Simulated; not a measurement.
The gradient vanishes at this geometry of SnI3.

```xyz
4

Sn     0.1933     0.5367     0.3697
I      2.3631    -0.5779    -0.8131
I     -0.9940    -1.2926     1.9797
I     -1.5624     1.3338    -1.5363
```
Charge 0, spin multiplicity 2.

**Question.** A frequency calculation with PBE0/def2-TZVP with def2 ECPs, unrestricted follows. What does it show?

**Answer.** Minimum. Modes (cm⁻¹): 45, 45, 63, 161, 203, 203. No other multiplicity that converged ends lower. At this point <S²> = 0.76. Spin–orbit coupling is left out, which matters for heavy atoms.
